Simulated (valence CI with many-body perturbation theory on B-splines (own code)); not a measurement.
Results of a calculation; reference values are marked as such.
Th⁵¹⁺: what each term of the Hamiltonian does

Level of theory: valence CI with perturbative core correlation (CI+MBPT): three valence electrons over a frozen Dirac-Fock core [Kr], a basis of 9 s, 9 p, 10 d, 8 f, 5 g, 3 h, 1 i functions for each j, with the one-electron correlation potential Σ1, the two-electron term Σ2, the three-electron term Σ3, Breit, model QED; selected CI, second order for the rest (own B-spline code, finite nucleus).

The last digits are not significant, and no measured levels were compared; by estimate large intervals hold to a few tenths of a per cent, small ones and those within an open d or f shell to about a per cent. Only levels of the ground parity were solved; by the run's estimate the other parity begins above the list, which can be wrong where configurations are misplaced.

Each rung adds one term. CI alone is the Dirac-Coulomb CI over the frozen core; QED comes last and gives the full result, which names the levels. Energies are above (4d3/2^3) J=3/2 on the same rung, in cm⁻¹.

Levels are named by their leading jj configuration (3d3/2^4 stands for four electrons in 3d with j = 3/2), which in mixed levels can hold well under half, so a name can repeat and another be missing. Letters in brackets count levels of one name in rising energy.

| Level | CI alone |
| --- | --- |
| (4d3/2^2 4d5/2) J=5/2 [a] | 391677 |
| (4d3/2^2 4d5/2) J=3/2 | 414650 |
| (4d3/2^2 4d5/2) J=9/2 | 441088 |
| (4d3/2^2 4d5/2) J=7/2 | 440434 |
| (4d3/2^2 4d5/2) J=1/2 | 438697 |
| (4d3/2^2 4d5/2) J=5/2 [b] | 538693 |
| (4d3/2 4d5/2^2) J=7/2 [a] | 820599 |
| (4d3/2 4d5/2^2) J=9/2 | 845364 |
| (4d3/2 4d5/2^2) J=3/2 [a] | 858580 |
| (4d3/2 4d5/2^2) J=1/2 | 871909 |
| (4d3/2 4d5/2^2) J=5/2 [a] | 876388 |
| (4d3/2 4d5/2^2) J=11/2 | 888722 |
| (4d3/2 4d5/2^2) J=5/2 [b] | 919334 |
| (4d3/2 4d5/2^2) J=7/2 [b] | 921208 |
| (4d3/2 4d5/2^2) J=3/2 [b] | 1000270 |
| (4d5/2^3) J=9/2 | 1271780 |

Q: What do these energies become with core correlation, Breit and QED?

A: (4d3/2^2 4d5/2) J=5/2 [a] 387237 (-4440); (4d3/2^2 4d5/2) J=3/2 410221 (-4430); (4d3/2^2 4d5/2) J=9/2 431216 (-9872); (4d3/2^2 4d5/2) J=7/2 431920 (-8514); (4d3/2^2 4d5/2) J=1/2 433421 (-5277); (4d3/2^2 4d5/2) J=5/2 [b] 530906 (-7786); (4d3/2 4d5/2^2) J=7/2 [a] 811085 (-9515); (4d3/2 4d5/2^2) J=9/2 833181 (-12183); (4d3/2 4d5/2^2) J=3/2 [a] 850288 (-8292); (4d3/2 4d5/2^2) J=1/2 863117 (-8792); (4d3/2 4d5/2^2) J=5/2 [a] 865141 (-11247); (4d3/2 4d5/2^2) J=11/2 872684 (-16038); (4d3/2 4d5/2^2) J=5/2 [b] 906514 (-12820); (4d3/2 4d5/2^2) J=7/2 [b] 906864 (-14344); (4d3/2 4d5/2^2) J=3/2 [b] 990653 (-9619); (4d5/2^3) J=9/2 1256580 (-15206).

Q: How does the ionisation energy move along the ladder, and which term matters most?

A: CI alone 2934.7, + Σ1 2937.8, + Σ2 2939.7, + Σ3 2939.7, + Breit 2937.1, + QED 2937.3 eV. The largest step is Σ1, 3.1 eV. NIST lists 2935 ± 4 eV (theoretical).

The run behind this took 92 s (wall time) on one thread of Intel Xeon Platinum 8375C (Ice Lake). The host was shared, so the time is rough.
